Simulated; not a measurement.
## Nudged elastic band run: AlFGeH$_{6}$O$_{2}$

Input:

```yaml
crystal:
  periodic: [false, false, false]
  atoms:
    - { symbol: Ge, position_ang: [0.056984, 0.024498, 0.039709] }
    - { symbol: O, position_ang: [-1.083077, -0.021782, 1.402797] }
    - { symbol: H, position_ang: [-0.786846, 0.463356, 2.179251] }
    - { symbol: F, position_ang: [1.407512, -1.15632, 0.376938] }
    - { symbol: H, position_ang: [0.805506, 1.375432, 0.033953] }
    - { symbol: H, position_ang: [-0.630549, -0.407137, -1.245077] }
    - { symbol: O, position_ang: [-0.725447, -2.674169, 0.536356] }
    - { symbol: Al, position_ang: [0.966259, -2.95438, 0.868021] }
    - { symbol: H, position_ang: [1.69293, -3.793446, -0.267772] }
    - { symbol: H, position_ang: [1.469291, -2.954736, 2.383085] }
    - { symbol: H, position_ang: [-1.294265, -2.272317, 1.157439] }
basis:
  gaussian: { orbitals: def2-SVP }
hamiltonian:
  xc: b3lyp
neb:
  order_check: false
  images: 5
  f_tol: 0.05
  max_iterations: 60
  final_atoms:
    - { symbol: Ge, position_ang: [0.34030715, -0.3645703, -0.27142468] }
    - { symbol: O, position_ang: [-1.27475605, 0.11284327, 1.90341733] }
    - { symbol: H, position_ang: [-2.18526296, -0.15212007, 1.71107373] }
    - { symbol: F, position_ang: [1.43482741, -0.85140913, -1.56084184] }
    - { symbol: H, position_ang: [0.98898468, 0.86841451, 0.35584695] }
    - { symbol: H, position_ang: [-1.02621593, -0.26268069, -0.95595163] }
    - { symbol: O, position_ang: [0.39591246, -1.76374861, 0.83242916] }
    - { symbol: Al, position_ang: [1.14365761, -3.29747319, 1.04335859] }
    - { symbol: H, position_ang: [2.24242998, -3.83354651, 0.04557981] }
    - { symbol: H, position_ang: [0.63253649, -4.09417237, 2.30821396] }
    - { symbol: H, position_ang: [-0.81412282, -0.73253791, 2.05299863] }
  initial_path:
    images:
      - { positions_ang: [[0.056984, 0.024498, 0.039709], [-1.083077, -0.021782, 1.402797], [-0.786846, 0.463356, 2.179251], [1.407512, -1.15632, 0.376938], [0.805506, 1.375432, 0.033953], [-0.630549, -0.407137, -1.245077], [-0.725447, -2.674169, 0.536356], [0.966259, -2.95438, 0.868021], [1.69293, -3.793446, -0.267772], [1.469291, -2.954736, 2.383085], [-1.294265, -2.272317, 1.157439]] }
      - { positions_ang: [[0.11054548, 0.02711019, 0.0413483], [-0.91201785, -0.04259335, 1.6050166], [-1.03417753, 0.17600428, 2.10955011], [1.5700799, -0.74113292, 0.29023878], [0.43263818, 1.35408031, -0.19377042], [-0.49454678, -0.67610872, -1.08429278], [-0.1382113, -2.32398197, 0.68382532], [0.81910554, -3.0717705, 0.81400376], [1.62146974, -3.96338668, -0.18599074], [0.68714751, -3.23145164, 1.9871481], [-0.78373488, -1.87777001, 1.39762298]] }
      - { positions_ang: [[0.16410696, 0.02972238, 0.0429876], [-0.7409587, -0.0634047, 1.8072362], [-1.28150906, -0.11134744, 2.03984921], [1.7326478, -0.32594584, 0.20353955], [0.05977035, 1.33272861, -0.42149384], [-0.35854457, -0.94508045, -0.92350857], [0.4490244, -1.97379493, 0.83129463], [0.67195208, -3.18916099, 0.75998653], [1.55000947, -4.13332735, -0.10420948], [-0.09499598, -3.50816728, 1.5912112], [-0.27320476, -1.48322301, 1.63780697]] }
      - { positions_ang: [[0.21766843, 0.03233457, 0.0446269], [-0.56989955, -0.08421605, 2.0094558], [-1.52884059, -0.39869916, 1.97014832], [1.89521571, 0.08924124, 0.11684033], [-0.31309747, 1.31137692, -0.64921726], [-0.22254235, -1.21405217, -0.76272435], [1.03626011, -1.6236079, 0.97876395], [0.52479862, -3.30655149, 0.70596929], [1.47854921, -4.30326803, -0.02242823], [-0.87713947, -3.78488291, 1.1952743], [0.23732536, -1.08867602, 1.87799095]] }
      - { positions_ang: [[0.25854801, -0.09996705, -0.06072363], [-0.80485172, -0.01852961, 1.97410964], [-1.74764805, -0.31650613, 1.88379012], [1.74175294, -0.22430888, -0.44238706], [0.12092991, 1.16372278, -0.31419586], [-0.49043354, -0.89692834, -0.82713345], [0.82281089, -1.67032147, 0.92998569], [0.73108495, -3.30352539, 0.81843239], [1.73317613, -4.14669419, 0.00024112], [-0.37391415, -3.8879794, 1.56625419], [-0.11315737, -0.96996331, 1.93632684]] }
      - { positions_ang: [[0.29942758, -0.23226868, -0.16607415], [-1.03980388, 0.04715683, 1.93876348], [-1.96645551, -0.2343131, 1.79743193], [1.58829017, -0.537859, -1.00161445], [0.5549573, 1.01606864, 0.02082555], [-0.75832474, -0.57980452, -0.89154254], [0.60936167, -1.71703504, 0.88120742], [0.93737128, -3.30049929, 0.93089549], [1.98780306, -3.99012035, 0.02291046], [0.12931117, -3.99107589, 1.93723407], [-0.4636401, -0.85125061, 1.99466273]] }
      - { positions_ang: [[0.34030715, -0.3645703, -0.27142468], [-1.27475605, 0.11284327, 1.90341733], [-2.18526296, -0.15212007, 1.71107373], [1.43482741, -0.85140913, -1.56084184], [0.98898468, 0.86841451, 0.35584695], [-1.02621593, -0.26268069, -0.95595163], [0.39591246, -1.76374861, 0.83242916], [1.14365761, -3.29747319, 1.04335859], [2.24242998, -3.83354651, 0.04557981], [0.63253649, -4.09417237, 2.30821396], [-0.81412282, -0.73253791, 2.05299863]] }
```

Run as:

```bash
$ dft run input.yaml --threads 4 --pin off --max-ram 5120MiB --backend cpu --events-out ev --progress --plain --runs-dir out
```

Output, in part (warnings, iteration lines):

```
WARN: NEB end point (image 0): max|allowed force component| = 1.256e0 eV/Å (the criterion of neb.relax_end_points is 1.000e-2). That is over neb.f_tol: it is no minimum, so the barrier can be far off. Relax it first
NEB end point (image 6): max|allowed force component| = 2.343e-2 eV/Å (the criterion of neb.relax_end_points is 1.000e-2)
NEB iter   1: max|band force component| = 9.580e1 eV/Å  barrier→ = 25.7987 eV  barrier← = 25.4852 eV  Δτ_max = 0.2000 Å  (182 SCF iters)
NEB iter   2: max|band force component| = 1.481e1 eV/Å  barrier→ = 5.8251 eV  barrier← = 5.5116 eV  Δτ_max = 0.1991 Å  (159 SCF iters)
NEB iter   3: max|band force component| = 7.224e0 eV/Å  barrier→ = 3.4274 eV  barrier← = 3.1139 eV  Δτ_max = 0.1972 Å  (147 SCF iters)
NEB iter   4: max|band force component| = 2.421e0 eV/Å  barrier→ = 1.9350 eV  barrier← = 1.6215 eV  Δτ_max = 0.1985 Å  (146 SCF iters)
NEB iter   5: max|band force component| = 1.226e0 eV/Å  barrier→ = 1.3644 eV  barrier← = 1.0509 eV  Δτ_max = 0.1987 Å  (143 SCF iters)
NEB iter   6: max|band force component| = 1.162e0 eV/Å  barrier→ = 1.2791 eV  barrier← = 0.9656 eV  Δτ_max = 0.1980 Å  (144 SCF iters)
NEB iter   7: max|band force component| = 8.264e-1 eV/Å  barrier→ = 1.2234 eV  barrier← = 0.9099 eV  Δτ_max = 0.1977 Å  (139 SCF iters)
NEB iter   8: max|band force component| = 1.003e0 eV/Å  barrier→ = 0.9854 eV  barrier← = 0.6719 eV  Δτ_max = 0.1005 Å  (144 SCF iters)
NEB iter   9: max|band force component| = 6.870e-1 eV/Å  barrier→ = 0.9226 eV  barrier← = 0.6091 eV  Δτ_max = 0.1010 Å  (140 SCF iters)
NEB iter  10: max|band force component| = 3.650e-1 eV/Å  barrier→ = 0.8799 eV  barrier← = 0.5664 eV  CI = image 3  Δτ_max = 0.2000 Å  (143 SCF iters)
NEB iter  11: max|band force component| = 6.362e-1 eV/Å  barrier→ = 1.0563 eV  barrier← = 0.7428 eV  CI = image 3  Δτ_max = 0.1008 Å  (139 SCF iters)
NEB iter  12: max|band force component| = 6.936e-1 eV/Å  barrier→ = 1.1538 eV  barrier← = 0.8403 eV  CI = image 3  Δτ_max = 0.1005 Å  (141 SCF iters)
NEB iter  13: max|band force component| = 6.339e-1 eV/Å  barrier→ = 1.2635 eV  barrier← = 0.9500 eV  CI = image 3  Δτ_max = 0.1991 Å  (138 SCF iters)
NEB iter  14: max|band force component| = 4.525e-1 eV/Å  barrier→ = 1.4735 eV  barrier← = 1.1600 eV  CI = image 3  Δτ_max = 0.2000 Å  (142 SCF iters)
NEB iter  15: max|band force component| = 6.821e-1 eV/Å  barrier→ = 1.6317 eV  barrier← = 1.3182 eV  CI = image 3  Δτ_max = 0.1002 Å  (140 SCF iters)
NEB iter  16: max|band force component| = 4.888e-1 eV/Å  barrier→ = 1.6209 eV  barrier← = 1.3074 eV  CI = image 3  Δτ_max = 0.1986 Å  (139 SCF iters)
NEB iter  17: max|band force component| = 4.329e-1 eV/Å  barrier→ = 1.5928 eV  barrier← = 1.2793 eV  CI = image 3  Δτ_max = 0.2000 Å  (141 SCF iters)
NEB iter  18: max|band force component| = 3.872e-1 eV/Å  barrier→ = 1.5306 eV  barrier← = 1.2171 eV  CI = image 3  Δτ_max = 0.2000 Å  (142 SCF iters)
NEB iter  19: max|band force component| = 3.009e-1 eV/Å  barrier→ = 1.5225 eV  barrier← = 1.2090 eV  CI = image 3  Δτ_max = 0.2000 Å  (140 SCF iters)
NEB iter  20: max|band force component| = 2.751e-1 eV/Å  barrier→ = 1.4754 eV  barrier← = 1.1619 eV  CI = image 3  Δτ_max = 0.1007 Å  (135 SCF iters)
NEB iter  21: max|band force component| = 3.401e-1 eV/Å  barrier→ = 1.4399 eV  barrier← = 1.1264 eV  CI = image 3  Δτ_max = 0.1008 Å  (141 SCF iters)
NEB iter  22: max|band force component| = 3.759e-1 eV/Å  barrier→ = 1.4046 eV  barrier← = 1.0911 eV  CI = image 3  Δτ_max = 0.0502 Å  (140 SCF iters)
NEB iter  23: max|band force component| = 3.544e-1 eV/Å  barrier→ = 1.3872 eV  barrier← = 1.0737 eV  CI = image 3  Δτ_max = 0.1019 Å  (141 SCF iters)
NEB iter  24: max|band force component| = 3.199e-1 eV/Å  barrier→ = 1.3561 eV  barrier← = 1.0426 eV  CI = image 3  Δτ_max = 0.1006 Å  (141 SCF iters)
NEB iter  25: max|band force component| = 2.978e-1 eV/Å  barrier→ = 1.3275 eV  barrier← = 1.0140 eV  CI = image 3  Δτ_max = 0.1006 Å  (143 SCF iters)
NEB iter  26: max|band force component| = 2.953e-1 eV/Å  barrier→ = 1.3010 eV  barrier← = 0.9875 eV  CI = image 3  Δτ_max = 0.1005 Å  (143 SCF iters)
NEB iter  27: max|band force component| = 5.083e-1 eV/Å  barrier→ = 1.2756 eV  barrier← = 0.9621 eV  CI = image 3  Δτ_max = 0.0501 Å  (141 SCF iters)
NEB iter  28: max|band force component| = 2.471e-1 eV/Å  barrier→ = 1.2634 eV  barrier← = 0.9499 eV  CI = image 3  Δτ_max = 0.1004 Å  (144 SCF iters)
NEB iter  29: max|band force component| = 2.385e-1 eV/Å  barrier→ = 1.2401 eV  barrier← = 0.9266 eV  CI = image 3  Δτ_max = 0.2000 Å  (141 SCF iters)
NEB iter  30: max|band force component| = 2.879e-1 eV/Å  barrier→ = 1.1986 eV  barrier← = 0.8851 eV  CI = image 3  Δτ_max = 0.1003 Å  (147 SCF iters)
NEB iter  31: max|band force component| = 4.127e-1 eV/Å  barrier→ = 1.1794 eV  barrier← = 0.8659 eV  CI = image 3  Δτ_max = 0.0501 Å  (142 SCF iters)
NEB iter  32: max|band force component| = 1.949e-1 eV/Å  barrier→ = 1.1710 eV  barrier← = 0.8575 eV  CI = image 3  Δτ_max = 0.1004 Å  (141 SCF iters)
NEB iter  33: max|band force component| = 1.791e-1 eV/Å  barrier→ = 1.1589 eV  barrier← = 0.8454 eV  CI = image 3  Δτ_max = 0.0995 Å  (144 SCF iters)
NEB iter  34: max|band force component| = 2.266e-1 eV/Å  barrier→ = 1.1667 eV  barrier← = 0.8532 eV  CI = image 3  Δτ_max = 0.0500 Å  (143 SCF iters)
NEB iter  35: max|band force component| = 2.514e-1 eV/Å  barrier→ = 1.1838 eV  barrier← = 0.8703 eV  CI = image 3  Δτ_max = 0.0500 Å  (145 SCF iters)
NEB iter  36: max|band force component| = 2.414e-1 eV/Å  barrier→ = 1.1870 eV  barrier← = 0.8735 eV  CI = image 3  Δτ_max = 0.0500 Å  (144 SCF iters)
NEB iter  37: max|band force component| = 1.806e-1 eV/Å  barrier→ = 1.1794 eV  barrier← = 0.8659 eV  CI = image 3  Δτ_max = 0.0997 Å  (141 SCF iters)
NEB iter  38: max|band force component| = 1.948e-1 eV/Å  barrier→ = 1.1767 eV  barrier← = 0.8632 eV  CI = image 3  Δτ_max = 0.0996 Å  (145 SCF iters)
NEB iter  39: max|band force component| = 3.581e-1 eV/Å  barrier→ = 1.1747 eV  barrier← = 0.8612 eV  CI = image 3  Δτ_max = 0.0500 Å  (145 SCF iters)
NEB iter  40: max|band force component| = 2.168e-1 eV/Å  barrier→ = 1.1735 eV  barrier← = 0.8600 eV  CI = image 3  Δτ_max = 0.0988 Å  (146 SCF iters)
NEB iter  41: max|band force component| = 2.377e-1 eV/Å  barrier→ = 1.1717 eV  barrier← = 0.8582 eV  CI = image 3  Δτ_max = 0.1893 Å  (146 SCF iters)
NEB iter  42: max|band force component| = 3.248e-1 eV/Å  barrier→ = 1.1700 eV  barrier← = 0.8565 eV  CI = image 3  Δτ_max = 0.0966 Å  (144 SCF iters)
NEB iter  43: max|band force component| = 4.183e-1 eV/Å  barrier→ = 1.1687 eV  barrier← = 0.8552 eV  CI = image 3  Δτ_max = 0.0496 Å  (144 SCF iters)
NEB iter  44: max|band force component| = 3.837e-1 eV/Å  barrier→ = 1.1672 eV  barrier← = 0.8537 eV  CI = image 3  Δτ_max = 0.0499 Å  (146 SCF iters)
NEB iter  45: max|band force component| = 2.596e-1 eV/Å  barrier→ = 1.1653 eV  barrier← = 0.8518 eV  CI = image 3  Δτ_max = 0.1003 Å  (140 SCF iters)
NEB iter  46: max|band force component| = 2.956e-1 eV/Å  barrier→ = 1.1608 eV  barrier← = 0.8473 eV  CI = image 3  Δτ_max = 0.1004 Å  (142 SCF iters)
NEB iter  47: max|band force component| = 2.856e-1 eV/Å  barrier→ = 1.1543 eV  barrier← = 0.8408 eV  CI = image 3  Δτ_max = 0.0504 Å  (142 SCF iters)
NEB iter  48: max|band force component| = 2.299e-1 eV/Å  barrier→ = 1.1504 eV  barrier← = 0.8369 eV  CI = image 3  Δτ_max = 0.0501 Å  (141 SCF iters)
NEB iter  49: max|band force component| = 2.839e-1 eV/Å  barrier→ = 1.1451 eV  barrier← = 0.8316 eV  CI = image 3  Δτ_max = 0.0502 Å  (145 SCF iters)
NEB iter  50: max|band force component| = 2.529e-1 eV/Å  barrier→ = 1.1379 eV  barrier← = 0.8244 eV  CI = image 3  Δτ_max = 0.1006 Å  (145 SCF iters)
NEB iter  51: max|band force component| = 3.040e-1 eV/Å  barrier→ = 1.1186 eV  barrier← = 0.8051 eV  CI = image 3  Δτ_max = 0.0506 Å  (144 SCF iters)
NEB iter  52: max|band force component| = 3.216e-1 eV/Å  barrier→ = 1.1059 eV  barrier← = 0.7924 eV  CI = image 3  Δτ_max = 0.0503 Å  (143 SCF iters)
NEB iter  53: max|band force component| = 3.707e-1 eV/Å  barrier→ = 1.0902 eV  barrier← = 0.7767 eV  CI = image 3  Δτ_max = 0.1004 Å  (144 SCF iters)
NEB iter  54: max|band force component| = 4.880e-1 eV/Å  barrier→ = 1.0506 eV  barrier← = 0.7371 eV  CI = image 3  Δτ_max = 0.1004 Å  (141 SCF iters)
NEB iter  55: max|band force component| = 5.548e-1 eV/Å  barrier→ = 0.9937 eV  barrier← = 0.6802 eV  CI = image 3  Δτ_max = 0.1006 Å  (143 SCF iters)
NEB iter  56: max|band force component| = 1.070e0 eV/Å  barrier→ = 0.9375 eV  barrier← = 0.6240 eV  CI = image 3  Δτ_max = 0.0505 Å  (142 SCF iters)
NEB iter  57: max|band force component| = 6.286e-1 eV/Å  barrier→ = 0.9110 eV  barrier← = 0.5975 eV  CI = image 3  Δτ_max = 0.0501 Å  (141 SCF iters)
NEB iter  58: max|band force component| = 7.062e-1 eV/Å  barrier→ = 0.9119 eV  barrier← = 0.5984 eV  CI = image 3  Δτ_max = 0.1023 Å  (141 SCF iters)
NEB iter  59: max|band force component| = 5.559e-1 eV/Å  barrier→ = 0.9620 eV  barrier← = 0.6485 eV  CI = image 3  Δτ_max = 0.2000 Å  (143 SCF iters)
NEB iter  60: max|band force component| = 1.768e0 eV/Å  barrier→ = 1.0859 eV  barrier← = 0.7724 eV  CI = image 3  Δτ_max = 0.1005 Å  (154 SCF iters)
Error: NEB band did not converge after 60 iterations: max|band force component| = 1.77e0 eV/Å (threshold 5.0e-2); raise `neb.max_iterations` in a new run, which can start from the last band evaluated (`neb.initial_path`, with `crystal.atoms` and `neb.final_atoms` set to its first and last images), …
```

It did not converge within its limit. The band didn't meet its force threshold, so its energies are provisional: the largest band force was still 1.77 eV/Å, and over the last iterations the top moved between 0.91 and 1.09 eV. Neighbouring images lie up to 2.9 Å apart, so the band is torn or far too coarse. The end points aren't both relaxed to the band's threshold either. Inner images lie below an end point, which means an intermediate or an end that isn't the lowest structure nearby. The orbitals stay closed-shell, which can raise the energy where a bond breaks towards radicals; this wasn't checked here.

Final band (atoms are numbered from 1 in the order of the input):

```json
{"image": "0", "path coordinate (Å)": "0.00", "energy (kJ/mol)": "0.0", "Ge1–O2 (Å)": "1.78", "F4–Al8 (Å)": "1.92", "O7–H11 (Å)": "0.93"}
{"image": "1", "path coordinate (Å)": "2.90", "energy (kJ/mol)": "-63.2", "Ge1–O2 (Å)": "1.79", "F4–Al8 (Å)": "1.74", "O7–H11 (Å)": "0.97"}
{"image": "2", "path coordinate (Å)": "5.79", "energy (kJ/mol)": "32.9", "Ge1–O2 (Å)": "1.80", "F4–Al8 (Å)": "1.77", "O7–H11 (Å)": "0.97"}
{"image": "3", "path coordinate (Å)": "8.69", "energy (kJ/mol)": "104.8", "Ge1–O2 (Å)": "2.09", "F4–Al8 (Å)": "2.71", "O7–H11 (Å)": "1.23"}
{"image": "4", "path coordinate (Å)": "9.90", "energy (kJ/mol)": "25.2", "Ge1–O2 (Å)": "2.59", "F4–Al8 (Å)": "2.51", "O7–H11 (Å)": "2.00"}
{"image": "5", "path coordinate (Å)": "11.12", "energy (kJ/mol)": "30.0", "Ge1–O2 (Å)": "2.69", "F4–Al8 (Å)": "3.42", "O7–H11 (Å)": "2.00"}
{"image": "6", "path coordinate (Å)": "12.33", "energy (kJ/mol)": "30.2", "Ge1–O2 (Å)": "2.75", "F4–Al8 (Å)": "3.58", "O7–H11 (Å)": "2.00"}
```

Time of the run: 3.8 min on 4 threads of AMD EPYC 9R45 96-Core Processor (Zen 5) (shared host), peak memory 0.34 GiB.
